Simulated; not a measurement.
Spin states of [F5OSi2]+, started from a rough xTB geometry. Each multiplicity (1, 3) was relaxed separately from this start (or a copy with other small noise):

```xyz
8

F      2.5011    -1.3665     0.0224
Si     1.7247    -0.0961    -0.2632
F      2.5868     1.0993    -0.7574
O      0.1963    -0.0404    -0.0412
Si    -1.4817     0.0634     0.2327
F     -1.6059     1.1007     1.3501
F     -1.8957    -1.3609     0.6157
F     -2.0256     0.6005    -1.1591
```

Charge 1. Energies are electronic, without zero-point terms. Only these multiplicities were tried. The multiplicity alone is fixed; the spatial state is the one that the search reached.

Problem. Give the order of the spin states from PBE0/def2-TZVP (unrestricted).

Solution. Singlet < triplet. The singlet lies lowest; the triplet follows 97.0 kcal/mol above it.

| state | ΔE (kcal/mol) | <S²> | point group | bonding | Hessian |
|---|---|---|---|---|---|
| singlet | 0.0 | 0.00 | C1 | same bonds | very flat minimum (lowest mode 5i cm⁻¹; its symmetry is not resolved) |
| triplet | 97.0 | 2.00 | C1 | same bonds | very flat minimum (lowest mode 19 cm⁻¹; its symmetry is not resolved) |

- singlet: Bond lengths (Å): F1–Si2 1.526, Si2–F3 1.526, Si2–O4 1.527, O4–Si5 1.683, Si5–F6 1.546, Si5–F7 1.545, Si5–F8 1.546; angles (°): F1–Si2–F3 115.9, F1–Si2–O4 122.0, F3–Si2–O4 122.1, Si2–O4–Si5 178.8, O4–Si5–F6 105.0, O4–Si5–F7 105.6, O4–Si5–F8 105.2, F6–Si5–F7 113.3 (the first ones only).
- triplet: Bonds (Å): F1–Si2 1.552, Si2–F3 1.560, Si2–O4 1.823, O4–Si5 1.754, Si5–F6 1.541, Si5–F7 1.544, Si5–F8 1.536; angles (°): F1–Si2–F3 116.0, F1–Si2–O4 100.2, F3–Si2–O4 93.7, Si2–O4–Si5 149.4, O4–Si5–F6 105.3, O4–Si5–F7 97.6, O4–Si5–F8 105.3, F6–Si5–F7 115.4 (the first ones only).
